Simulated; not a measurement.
Reactions of `[GaH2][GaH2]`.

Program: an electronic-structure code. Geometries: PBE0-D4/def2-TZVP. ΔE: electronic, gas phase. CBS: MP2 limit from def2 TZ/QZ plus the TZ coupled-cluster correction, frozen cores. This one scheme is used for every species. DFT in def2-TZVPP. B3LYP here is the variant with VWN-RPA as its local correlation; programs differ in this. def2 core potentials past Kr. For Ga, Se, Te outer-core shells are correlated without core-valence functions, which leaves a few kJ/mol of doubt a bond. Scalar relativity is left out up to krypton. One conformer a species, not always the lowest. Close contacts that the SMILES don't draw, and that count in the energies: O···Ga 2.13 Å in `B[CH]([GaH2])CO`.

```json
{"reaction": "`[GaH2][GaH2]` + H₂Se → `[GaH2][SeH]` + `[GaH3]`", "CCSD(T)/CBS(def2) (kJ/mol)": "-77"}
{"reaction": "`[GaH2][GaH2]` + `C[SiH2]S[SiH3]` → `C[SiH2]S[SiH2][GaH2]` + `[GaH3]`", "CCSD(T)/CBS(def2) (kJ/mol)": "?"}
{"reaction": "`[GaH2][GaH2]` + `N#CO` → `N#C[O][GaH2]` + `[GaH3]`", "CCSD(T)/CBS(def2) (kJ/mol)": "-62"}
{"reaction": "`[GaH2][GaH2]` + `[OH][AlH2]` → `[AlH2][O][GaH2]` + `[GaH3]`", "CCSD(T)/CBS(def2) (kJ/mol)": "?"}
{"reaction": "`[GaH2][GaH2]` + dimethylamine → `C[N](C)[GaH2]` + `[GaH3]`", "CCSD(T)/CBS(def2) (kJ/mol)": "?"}
{"reaction": "`[GaH2][GaH2]` + `PP` → `P[PH][GaH2]` + `[GaH3]`", "CCSD(T)/CBS(def2) (kJ/mol)": "-13"}
{"reaction": "`[GaH2][GaH2]` + `BCCO` → `B[CH]([GaH2])CO` + `[GaH3]`", "CCSD(T)/CBS(def2) (kJ/mol)": "-36"}
{"reaction": "`[GaH2][GaH2]` + `CB[TeH]` → `C[B]([GaH2])[TeH]` + `[GaH3]`", "CCSD(T)/CBS(def2) (kJ/mol)": "48"}
{"reaction": "`[GaH2][GaH2]` + PH₃ → `[PH2][GaH2]` + `[GaH3]`", "CCSD(T)/CBS(def2) (kJ/mol)": "-7"}
```

Task: Fill in the missing values. (An estimate is asked.)

Result: Computed: `[GaH2][GaH2]` + `C[SiH2]S[SiH3]` → `C[SiH2]S[SiH2][GaH2]` + `[GaH3]`: +20.6 kJ/mol; `[GaH2][GaH2]` + `[OH][AlH2]` → `[AlH2][O][GaH2]` + `[GaH3]`: -39.6 kJ/mol; `[GaH2][GaH2]` + dimethylamine → `C[N](C)[GaH2]` + `[GaH3]`: -19.0 kJ/mol.

Largest T1 diagnostic: 0.015, for `N#C[O][GaH2]`.

Wall times of runs on species here (3 to 14 atoms): PBE0-D4/def2-TZVPP single point (20 runs), 0.56 to 6.5 s each on 2 to 4 threads, plus one NVIDIA H100 GPU for 2 of the runs; PBE0-D4/def2-TZVP vibrational analysis (19 runs), 4.5 s to 3.2 min each on 2 to 4 threads, plus one NVIDIA H100 GPU for one of the runs. They ran on various AMD EPYC, Arm Neoverse and Intel Xeon processors (where recorded). Some hosts and some GPUs were shared, so the times are rough. The program was a development build.
